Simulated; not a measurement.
Values are calculated unless marked as measured or tabulated.
Q: Sg VI, configuration [Rn] 5f14 6d1 (the NIST ground configuration). Code: a radial shooting solver on a logarithmic mesh with Libxc functionals. Model: scalar-relativistic Kohn-Sham, r2SCAN, spin-polarised, spherical densities, finite nucleus; open shells are filled with parallel spins first (spin-orbit coupling, left out, can overturn this in heavy ions); meta-GGA in the generalised Kohn-Sham scheme; Fermi nuclear charge, rms radius 5.97 fm (estimated from 0.836 A^(1/3) + 0.57 fm). Some entries of the table are withheld. Estimate them.

orbital  occ.  eigenvalue (hartree)  r(max) (bohr)  <r^2> (bohr^2)
1s down     1             -6097.656       0.006074       0.0001702
1s up       1             -6097.656       0.006074       0.0001702
2s up       1             -1211.842        0.03812        0.002492
2s down     1             -1211.840        0.03812        0.002492
2p up       3             -944.8748        0.03432        0.002455
2p down     3             -944.8732        0.03432        0.002455
3s up       1             -321.6230         0.1093         0.01607
3s down     1             -321.6230         0.1093         0.01607
3p up       3             -249.5643         0.1160         0.01853
3p down     3             -249.5643         0.1160         0.01853
3d up       5             -200.3969        0.09582         0.01570
3d down     5             -200.3960        0.09582         0.01570
4s up       1             -90.53575         0.2424         0.07220
4s down     1             -90.53478         0.2424         0.07220
4p up       3             -67.10524         0.2664         0.08851
4p down     3             -67.10460         0.2664         0.08851
4d up       5             -48.27921         0.2690         0.09557
4d down     5             -48.27825         0.2690         0.09557
4f up       7             -30.02853         0.2286         0.08823
4f down     7             -30.02755         0.2286         0.08823
5s up       1             -23.51677         0.4887          0.2880
5s down     1             -23.51344         0.4887          0.2880
5p up       3             -15.91755         0.5521          0.3777
5p down     3             -15.91510         0.5522          0.3778
5d up       5              -9.25507         0.6103          0.4968
5d down     5              -9.25329         0.6104          0.4967
6s up       1              -5.39735          1.000           1.297
6s down     1              -5.38530         0.9991           1.289
6p up       3              -3.49310          1.210           1.980
6p down     3              -3.46351          1.206           1.958
5f up       7                   (1)            (2)          0.8595
5f down     7                   (3)            (4)          0.8519
6d up       1              -1.91747          1.572           3.612
6d down     0              -1.86525          1.560           3.577

A: 
(1) 5f up eigenvalue (hartree): -3.12517
(2) 5f up r(max) (bohr): 0.7016
(3) 5f down eigenvalue (hartree): -3.11843
(4) 5f down r(max) (bohr): 0.7014

The calculation behind this took 0.21 s of wall time on one thread (processor not recorded).
